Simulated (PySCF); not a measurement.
Ground-state electric properties of a mixed set of molecules.

All values: CAM-B3LYP/def2-SVPD (PySCF) at PBE0-D3(BJ)/def2-SVP geometries, gas phase, one conformer each. Core orbitals are frozen in the response; Δα² is half the sum of the squared differences of the principal polarisabilities. The calculation is non-relativistic, for selenium too.

**Question.** Rank by vertical ionisation energy (ΔSCF), lowest first.
A. `[SeH][SiH2]OC(C)C`
B. `C(C)(CCC#C)C`
C. `[Si@@H](P)(C)[SiH2]CCl`
D. `CC#CCS`
E. `C1C[C@H]2CC[C@@H]1C2`
F. `C1=CCSC1`

**Answer.** F (8.51 eV), C (9.03 eV), D (9.17 eV), A (9.38 eV), B (9.96 eV), E (10.29 eV).

**Question.** Rank by polarisability anisotropy Δα, lowest first.
A. `[CH:1]#[C:2][CH2:3][CH2:4][CH:5]([CH3:6])[CH3:7]` with C2–C3–C4–C5 57°, C3–C4–C5–C6 -177° (5-methyl-1-hexyne)
B. `[F:1][CH:2]([F:3])[C@:4]1([C:5]([F:6])([F:7])[F:8])[CH2:9][O:10][BH:11][O:12]1` with F1–C2–C4–C5 -179°
C. `[CH3:1][CH:2]([CH3:3])[O:4][SiH2:5][SeH:6]` with C1–C2–O4–Si5 -65°, C2–O4–Si5–Se6 -43°, O4–Si5–Se6–H 87°
D. `[CH3:1][C:2]#[C:3][CH2:4][SH:5]` with C3–C4–S5–H 58°
E. `C1C[C@H]2CC[C@@H]1C2` (norbornane)

**Answer.** E (0.60 Å³), B (1.57 Å³), C (2.85 Å³), A (3.18 Å³), D (6.35 Å³).

**Question.** Rank by HOMO energy, highest first.
A. `C#CCCC(C)C`
B. `CC#CCS`
C. `C[Si@@H](P)[SiH2]CCl`
D. `C1SCC=C1`
E. `FC(F)[C@]1(C(F)(F)F)COBO1`
F. `C1[C@H]2CC[C@@H](C1)C2`

**Answer.** D (-7.56 eV), B (-8.24 eV), C (-8.37 eV), A (-9.01 eV), F (-9.53 eV), E (-10.61 eV).

All values together:

```
                   SMILES      formula  μ (D)  HOMO (eV)  LUMO (eV)  α (Å³)  Δα (Å³)  electrons  α per electron (Å³)  ΔSCF removal energy (eV)
FC(F)[C@]1(C(F)(F)F)COBO1    C4H4BF5O2   0.34     -10.61       0.97    9.90     1.57         94                0.105                         –
                 C1=CCSC1        C4H6S   1.83      -7.56       1.32    9.57     3.39         46                0.208                      8.51
     C1C[C@H]2CC[C@@H]1C2        C7H12   0.09      -9.53       1.34   11.25     0.60         54                0.208                     10.29
                   CC#CCS        C4H6S   1.81      -8.24       0.93   10.59     6.35         46                0.230                      9.17
               C#CCCC(C)C        C7H12   0.61      -9.01       1.28   12.34     3.18         54                0.229                      9.96
        CC(C)O[SiH2][SeH]   C3H10OSeSi   1.62      -8.43       0.54   14.21     2.85         84                0.169                      9.38
     C[Si@@H](P)[SiH2]CCl  C2H10ClPSi2   1.17      -8.37       0.63   18.47     6.18         82                0.225                      9.03
```

Conformers: `[F:1][CH:2]([F:3])[C@:4]1([C:5]([F:6])([F:7])[F:8])[CH2:9][O:10][BH:11][O:12]1` with F1–C2–C4–C5 -179°; `[CH3:1][C:2]#[C:3][CH2:4][SH:5]` with C3–C4–S5–H 58°; `[CH:1]#[C:2][CH2:3][CH2:4][CH:5]([CH3:6])[CH3:7]` with C2–C3–C4–C5 57°, C3–C4–C5–C6 -177°; `[CH3:1][CH:2]([CH3:3])[O:4][SiH2:5][SeH:6]` with C1–C2–O4–Si5 -65°, C2–O4–Si5–Se6 -43°, O4–Si5–Se6–H 87°; `[CH3:1][Si@@H:2]([PH2:3])[SiH2:4][CH2:5][Cl:6]` with C1–Si2–P3–H 169° and 76°, C1–Si2–Si4–C5 76°, Si2–Si4–C5–Cl6 -54°.

A dash marks a removal energy that wasn't run or isn't settled.

**Question.** By how much does the ΔSCF value exceed −ε(HOMO) over the species that have both?

**Answer.** By 0.67 to 0.95 eV, 0.87 eV on average, over 6 species.

Cost: 7 timed runs behind this (TDDFT CAM-B3LYP/def2-SVPD; inputs of 11 to 19 atoms) took 30 s to 3.2 min of wall time each (median 2.9 min), on 1 to 2 threads of Intel Xeon 6975P-C or Intel Xeon at 2.5 GHz (where recorded). Some hosts were shared with other jobs.
